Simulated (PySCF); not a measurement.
CdS (SMILES [S]=[Cd]), singlet, geometry from GFN2-xTB (such geometries of metal compounds can be far from the true shape) (all electrons, no relativity).

The PySCF input:
```python
from pyscf import gto, scf, dft

mol = gto.Mole()
mol.atom = '''
    Cd   -0.00000000   -0.00000000   -0.55920001
    S     0.00000000    0.00000000    1.67760003
'''
mol.basis = '3-21g'
mol.verbose = 5
mol.build()

mf = dft.RKS(mol)
mf.xc = 'tpss'
mf.kernel()
```

**Question.** Give the HOMO-LUMO gap at the level TPSS/3-21G.

**Answer.** 0.65 eV

**Question.** Predict the Mulliken (on the basis functions themselves) charges in atom order from TPSS/3-21G.

**Answer.** Cd1 0.40, S2 -0.40

**Question.** Estimate the dipole moment that TPSS/3-21G returns for this input.

**Answer.** 6.56 D
